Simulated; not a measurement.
A series at B: from `NB(N)N`, ligands are replaced one by one, each step taking up CH₃OH and setting free NH₃; n counts the steps. PBE0-D4/def2-TZVP geometries. Each molecule was computed in one conformer, which needn't be the lowest.

CBS adds triple-zeta CCSD(T) − MP2 to the MP2 limit, frozen cores; atoms without spin–orbit coupling. 

```csv
n,molecule,"atomization energy, CCSD(T)/CBS (kJ/mol)"
0,`NB(N)N`,?
1,`COB(N)N`,4723.9
2,`COB(N)OC`,5663.3
3,`COB(OC)OC`,6601.3
```

Task: By hand: fit a straight line y = ȳ + b (n − n̄) to the 3 given rows and predict n = 0.

Result: n̄ = 2.000, ȳ = 5662.83; Σ(n − n̄)(y − ȳ) = 1877.40, Σ(n − n̄)² = 2.000, so b = 938.70 kJ/mol a step. Prediction: 5662.83 + (938.70) × (-2.000) = 3785.4 kJ/mol.

Task: By hand: compare with the computed value, 3784.6 kJ/mol, and give the steps along the whole series.

Result: The line misses by -0.8 kJ/mol (computed minus predicted). Steps: 939.3, 939.4, 938.0 kJ/mol.

The steps differ by at most 1.4 kJ/mol, 0.1 % of a mean step, so the ligands' effects nearly add and a line is close. The miss is 0.0 % of the series' range. The energies themselves are unsure by some kJ/mol a bond, though much of that is common to the series.

Wall-clock times of runs on species here: PBE0-D4/def2-TZVP vibrational analysis (3 runs), 1.8 to 3.2 min each. They ran on 2 to 8 threads of various AMD EPYC and Arm Neoverse processors, plus one NVIDIA H100 GPU for one of the runs. Shared hosts and GPUs; development build.
